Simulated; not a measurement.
Fr I, configuration [Rn] 7s1.

Calculated with a radial shooting solver on a logarithmic mesh with Libxc functionals: scalar-relativistic Kohn-Sham, BP86, spin-polarised, spherical densities, finite nucleus; open shells are filled with parallel spins first (spin-orbit coupling, left out, can overturn this in heavy ions); Fermi nuclear charge, rms radius 5.6951 fm.

Energy parts (Ry):
total: -48501.9058
kinetic: 55790.4254
electron-nucleus: -121782.5112
Hartree: 18350.7350
exchange-correlation: -860.5550

Orbitals (lengths in bohr, moments of r in powers of bohr; r(90%) holds 90 % of the orbital's charge):
orbital,occ.,eigenvalue (Ry),<r^2>,<1/r>,<r^4>,r(90%)
1s up,1,-7446.867,0.0003056,111.3,2.624e-07,0.0273
1s down,1,-7446.867,0.0003056,111.3,2.624e-07,0.0273
2s up,1,-1362.459,0.004600,26.21,0.00003690,0.0970
2s down,1,-1362.459,0.004600,26.21,0.00003690,0.0970
2p up,3,-1152.310,0.004005,22.51,0.00003193,0.0934
2p down,3,-1152.310,0.004005,22.51,0.00003193,0.0934
3s up,1,-336.1057,0.02948,9.698,0.001310,0.236
3s down,1,-336.1056,0.02948,9.698,0.001310,0.236
3p up,3,-276.8422,0.03102,8.640,0.001506,0.245
3p down,3,-276.8421,0.03102,8.640,0.001506,0.245
3d up,5,-220.8060,0.02575,8.065,0.001158,0.230
3d down,5,-220.8059,0.02575,8.065,0.001158,0.230
4s up,1,-81.31378,0.1384,4.207,0.02745,0.501
4s down,1,-81.31359,0.1384,4.207,0.02745,0.501
4p up,3,-61.90620,0.1597,3.747,0.03736,0.542
4p down,3,-61.90599,0.1597,3.747,0.03736,0.542
4d up,5,-40.82982,0.1764,3.380,0.04836,0.580
4d down,5,-40.82957,0.1764,3.380,0.04836,0.580
4f up,7,-17.95658,0.1863,3.019,0.06421,0.622
4f down,7,-17.95632,0.1863,3.019,0.06420,0.622
5s up,1,-16.28985,0.6287,1.841,0.5593,1.06
5s down,1,-16.28942,0.6287,1.841,0.5592,1.06
5p up,3,-10.55617,0.8068,1.589,0.9429,1.21
5p down,3,-10.55558,0.8067,1.589,0.9428,1.21
5d up,5,-4.23927,1.222,1.272,2.344,1.52
5d down,5,-4.23823,1.221,1.272,2.343,1.52
6s up,1,-2.09479,3.488,0.7375,17.99,2.53
6s down,1,-2.09290,3.479,0.7380,17.84,2.53
6p up,3,-0.90432,5.861,0.5642,54.69,3.34
6p down,3,-0.89789,5.766,0.5676,52.44,3.31
7s up,1,-0.18424,32.50,0.2309,1646,7.88

The highest occupied level is 7s up at -2.507 eV. The spin density at the nucleus is 53.96 e/bohr^3 (1s 0.17, 2s 0.04, 3s 0.01, 4s -0.01, 5s -0.03, 6s -0.68, 7s 54.46). The density falls to 0.001 e/bohr^3 at r = 4.93 bohr. Summed over all electrons, <r^2> = 98.80 bohr^2, which gives a Langevin (diamagnetic) susceptibility term of -78.2 x 10^-6 cm^3/mol.

Time and hardware: the calculation behind this took 0.49 s of wall time on one thread of Intel Xeon Platinum 8259CL. The host was shared with other jobs, which can slow a run.
